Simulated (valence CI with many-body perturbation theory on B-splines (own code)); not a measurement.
**Og¹¹²⁺: calculated level list**

Calculated by configuration interaction combined with many-body perturbation theory (CI+MBPT): four valence electrons over a frozen Dirac-Fock core [He], a basis of 11 s, 11 p, 9 d, 7 f, 5 g, 2 h, 1 i functions for each j, with the one-electron correlation potential Σ1, the two-electron term Σ2, the three-electron term Σ3, Breit, model QED; selected CI, second order for the rest (own B-spline code, finite nucleus).

No measured spectrum was set against this ion. As an estimate, large intervals hold to a few tenths of a per cent, small ones and those within an open d or f shell to about a per cent. Among the levels kept, up to 300 cm⁻¹ of a level comes from second order outside the variational space, and about a tenth of that is noise between levels of different J, which matters for small intervals. The start configuration was taken from a lighter ion of the sequence.

Levels 1 to 45 of 47, with energies above the lowest level, (2s^2 2p1/2^2) J=0. "Leading %" is the weight of the configuration and term that name the level; weights of strongly mixed levels are sums over their largest components and can fall short. In the jj column 3d3/2^4 stands for four electrons in 3d with j = 3/2. Lifetimes count E1, E2, E3, M1 and M2 decay at the calculated energies, and are blank where another channel may lead or the interval is too uncertain; long ones can be off by a factor of two.

| No. | Configuration | Term | J | E (eV) | Leading % | Lifetime | Second component | Leading jj |
| --- | --- | --- | --- | --- | --- | --- | --- | --- |
| 1 | 2s2 2p2 | 3P | 0 | 0 | 67 |  | 33 % 2s2 2p2 1S | 2s^2 2p1/2^2 (100 %) |
| 2 | 2s2 2p2 | 3P | 1 | 15253 | 100 | 59.9 fs |  | 2s^2 2p1/2 2p3/2 (100 %) |
| 3 | 2s2 2p2 | 1D | 2 | 15258 | 66 | 1.24 ps | 34 % 2s2 2p2 3P | 2s^2 2p1/2 2p3/2 (100 %) |
| 4 | 2s 2p3 | 3P° | 2 | 15687 | 50 | 3.73 ps | 23 % 2s 2p3 5S° | 2s 2p1/2^2 2p3/2 (100 %) |
| 5 | 2s 2p3 | 1P° | 1 | 15871 | 33 | 406 as | 28 % 2s 2p3 3D° | 2s 2p1/2^2 2p3/2 (100 %) |
| 6 | 2s2 2p2 | 3P | 2 | 30698 | 65 | 12.1 fs | 33 % 2s2 2p2 1D | 2s^2 2p3/2^2 (98 %) |
| 7 | 2s2 2p2 | 1S | 0 | 30831 | 66 | 11.8 fs | 33 % 2s2 2p2 3P | 2s^2 2p3/2^2 (98 %) |
| 8 | 2s 2p3 | 5S° | 2 | 30947 | 52 | 1.59 fs | 44 % 2s 2p3 3D° | 2s 2p1/2 2p3/2^2 (100 %) |
| 9 | 2s 2p3 | 3D° | 3 | 30974 | 100 | 1.68 fs |  | 2s 2p1/2 2p3/2^2 (100 %) |
| 10 | 2s 2p3 | 3P° | 0 | 31163 | 100 | 526 as |  | 2s 2p1/2 2p3/2^2 (100 %) |
| 11 | 2s 2p3 | 1D° | 2 | 31191 | 74 | 269 as | 23 % 2s 2p3 3D° | 2s 2p1/2 2p3/2^2 (100 %) |
| 12 | 2s 2p3 | 3P° | 1 | 31196 | 57 | 456 as | 28 % 2s 2p3 1P° | 2s 2p1/2 2p3/2^2 (100 %) |
| 13 | 2s 2p3 | 3S° | 1 | 31199 | 47 | 285 as | 37 % 2s 2p3 3D° | 2s 2p1/2 2p3/2^2 (100 %) |
| 14 | 2p4 | 3P | 2 | 31665 | 66 | 277 as | 32 % 2p4 1D | 2p1/2^2 2p3/2^2 (98 %) |
| 15 | 2p4 | 1S | 0 | 31798 | 65 | 269 as | 33 % 2p4 3P | 2p1/2^2 2p3/2^2 (98 %) |
| 16 | 2s2 2p 3s | 3P° | 0 | 36047 | 99 | 338 as |  | 2s^2 2p1/2 3s (99 %) |
| 17 | 2s2 2p 3s | 3P° | 1 | 36047 | 67 | 300 as | 33 % 2s2 2p 3s 1P° | 2s^2 2p1/2 3s (100 %) |
| 18 | 2s2 2p 3p | 3D | 1 | 36148 | 74 | 21.0 fs | 22 % 2s2 2p 3p 1P | 2s^2 2p1/2 3p1/2 (100 %) |
| 19 | 2s2 2p 3p | 3P | 0 | 36293 | 63 | 4.98 fs | 32 % 2s2 2p 3p 1S | 2s^2 2p1/2 3p1/2 (95 %) |
| 20 | 2s 2p2 3s | 5P | 1 | 36456 | 38 | 334 as | 33 % 2s 2p2 3s 3S | 2s 2p1/2^2 3s (100 %) |
| 21 | 2s 2p2 3s | 3P | 0 | 36570 | 63 | 366 as | 31 % 2s 2p2 3s 1S | 2s 2p1/2^2 3s (95 %) |
| 22 | 2s 2p2 3p | 3P° | 1 | 36585 | 33 | 184 as | 19 % 2s 2p2 3p 5D° | 2s 2p1/2^2 3p1/2 (100 %) |
| 23 | 2s 2p2 3p | 3P° | 0 | 36600 | 55 | 15.1 fs | 38 % 2s 2p2 3p 5D° | 2s 2p1/2^2 3p1/2 (99 %) |
| 24 | 2s2 2p 3p | 3D | 2 | 40708 | 50 | 2.85 fs | 33 % 2s2 2p 3p 1D | 2s^2 2p1/2 3p3/2 (100 %) |
| 25 | 2s2 2p 3p | 3P | 1 | 40713 | 50 | 2.94 fs | 30 % 2s2 2p 3p 3S | 2s^2 2p1/2 3p3/2 (100 %) |
| 26 | 2s2 2p 3d | 3F° | 2 | 40824 | 75 | 499 as | 20 % 2s2 2p 3d 1D° | 2s^2 2p1/2 3d3/2 (100 %) |
| 27 | 2s2 2p 3d | 3D° | 1 | 40848 | 50 | 55.4 as | 33 % 2s2 2p 3d 1P° | 2s^2 2p1/2 3d3/2 (99 %) |
| 28 | 2s 2p2 3p | 3P° | 2 | 41119 | 38 | 2.98 fs | 17 % 2s 2p2 3p 5P° | 2s 2p1/2^2 3p3/2 (100 %) |
| 29 | 2s 2p2 3p | 3D° | 1 | 41140 | 28 | 778 as | 22 % 2s 2p2 3p 1P° | 2s 2p1/2^2 3p3/2 (99 %) |
| 30 | 2s 2p2 3d | 3D | 2 | 41237 | 30 | 443 as | 16 % 2s 2p2 3d 3F | 2s 2p1/2^2 3d3/2 (100 %) |
| 31 | 2s 2p2 3d | 3D | 1 | 41239 | 50 | 518 as | 32 % 2s 2p2 3d 5F | 2s 2p1/2^2 3d3/2 (100 %) |
| 32 | 2s2 2p 3d | 3F° | 3 | 41682 | 45 | 95.4 as | 33 % 2s2 2p 3d 1F° | 2s^2 2p1/2 3d5/2 (100 %) |
| 33 | 2s2 2p 3d | 3P° | 2 | 41682 | 48 | 94.7 as | 36 % 2s2 2p 3d 3D° | 2s^2 2p1/2 3d5/2 (100 %) |
| 34 | 2s 2p2 3d | 3D | 3 | 42077 | 40 | 95.6 as | 15 % 2s 2p2 3d 5D | 2s 2p1/2^2 3d5/2 (100 %) |
| 35 | 2s 2p2 3d | 3D | 2 | 42102 | 27 | 92.9 as | 23 % 2s 2p2 3d 3F | 2s 2p1/2^2 3d5/2 (100 %) |
| 36 | 2s 2p3 | 3P° | 2 | 46556 | 50 | 533 as | 22 % 2s 2p3 5S° | 2s 2p3/2^3 (100 %) |
| 37 | 2s 2p3 | 1P° | 1 | 46740 | 34 | 225 as | 27 % 2s 2p3 3D° | 2s 2p3/2^3 (100 %) |
| 38 | 2p4 | 3P | 1 | 47053 | 100 | 179 as |  | 2p1/2 2p3/2^3 (100 %) |
| 39 | 2p4 | 1D | 2 | 47057 | 67 | 180 as | 33 % 2p4 3P | 2p1/2 2p3/2^3 (100 %) |
| 40 | 2s2 2p 4s | 3P° | 0 | 47926 | 100 | 521 as |  | 2s^2 2p1/2 4s (100 %) |
| 41 | 2s2 2p 4s | 3P° | 1 | 47930 | 67 | 477 as | 33 % 2s2 2p 4s 1P° | 2s^2 2p1/2 4s (100 %) |
| 42 | 2s2 2p 4p | 3D | 1 | 47966 | 74 | 793 as | 22 % 2s2 2p 4p 1P | 2s^2 2p1/2 4p1/2 (100 %) |
| 43 | 2s2 2p 4p | 3P | 0 | 48009 | 67 | 807 as | 33 % 2s2 2p 4p 1S | 2s^2 2p1/2 4p1/2 (100 %) |
| 44 | 2s 2p2 4s | 5P | 1 | 48331 | 38 | 520 as | 33 % 2s 2p2 4s 3S | 2s 2p1/2^2 4s (100 %) |
| 45 | 2s 2p2 4s | 3P | 0 | 48360 | 67 | 531 as | 33 % 2s 2p2 4s 1S | 2s 2p1/2^2 4s (100 %) |

Where two levels of one J and parity lie close, their mixing, g and order are uncertain.

The ionisation energy to 2s2 2p 2P°_1/2 of the next ion comes out as 61402 eV. All 47 levels together are meant to be complete up to 49538 eV.

Time and hardware: the calculation behind this took 2.8 min (wall time) on one thread of Arm Neoverse V1. The host was shared, so the time is rough.
